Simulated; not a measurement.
Species: Bh V. Configuration: [Rn] 5f14 6d3. Calculated with a radial shooting solver on a logarithmic mesh with Libxc functionals: Dirac Kohn-Sham, PBE, spin-unpolarised, spherical densities, finite nucleus; open shells fill j = l - 1/2 first; Fermi nuclear charge, rms radius 5.97 fm (estimated from 0.836 A^(1/3) + 0.57 fm).

Normalised radial functions P(r) = r R(r) (large component), r in bohr:

r	6d5/2
0.0007372	0.0000
0.0009991	0.0000
0.001343	0.0000
0.001821	0.0001
0.002467	0.0001
0.003317	0.0003
0.004496	0.0007
0.006044	0.0017
0.008192	0.0037
0.01101	0.0080
0.01493	0.0168
0.02007	0.0330
0.0272	0.0620
0.03686	0.1063
0.04956	0.1581
0.06716	0.1946
0.0903	0.1669
0.1224	0.0323
0.1645	-0.1638
0.223	-0.2659
0.2998	-0.1050
0.4063	0.2416
0.5507	0.3961
0.7404	0.1201
1.003	-0.4047
1.349	-0.7766
1.828	-0.8079
2.458	-0.5620
3.331	-0.2530
4.479	-0.0681
6.07	-0.0085

6d5/2 (empty): eigenvalue -40.753 eV, 3 radial nodes at r = 0.129, 0.330, 0.797 bohr, <r> = 1.87 bohr, 90 % of the charge inside 2.74 bohr.

Timing: the run behind this took 0.22 s of wall time on one thread (processor not recorded).
